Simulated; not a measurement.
Lr II, 102 electrons, occupied as [Rn] 5f14 7s2 (the NIST ground configuration).

All-electron calculation, scalar-relativistic Kohn-Sham, LDA (Slater exchange, Perdew-Wang correlation), spin-polarised, spherical densities, finite nucleus; Fermi nuclear charge, rms radius 5.95 fm (estimated from 0.836 A^(1/3) + 0.57 fm). Program: a radial shooting solver on a logarithmic mesh with Libxc functionals.

Energy parts (eV):
total: -1019720.29
kinetic: 1267062.67
electron-nucleus: -2643866.57
Hartree: 372436.02
exchange-correlation: -15352.41

Orbitals (lengths in bohr, moments of r in powers of bohr):
orbital  occ.  eigenvalue (eV)   <1/r>
1s          2        -153645.8   152.9
2s          2        -30071.27   36.12
2p          6        -23833.29   27.98
3s          2        -7861.556   13.13
3p          6        -6172.711   10.89
3d         10        -4955.803   9.951
4s          2        -2133.704   5.760
4p          6        -1584.754   4.886
4d         10        -1121.280   4.400
4f         14        -661.3526   4.059
5s          2        -505.8084   2.691
5p          6        -327.3957   2.263
5d         10        -166.1226   1.905
5f         14         -19.9791   1.347
6s          2         -79.0292   1.138
6p          6         -38.1030  0.8614
7s          2         -11.7421  0.3959

The highest occupied level is 7s at -11.742 eV. The density falls to 0.001 e/bohr^3 at r = 4.54 bohr. The electron density at the nucleus is 1.773e+07 e/bohr^3 (large components only).

The run behind this took 2.5 s of wall time on one thread (processor not recorded).
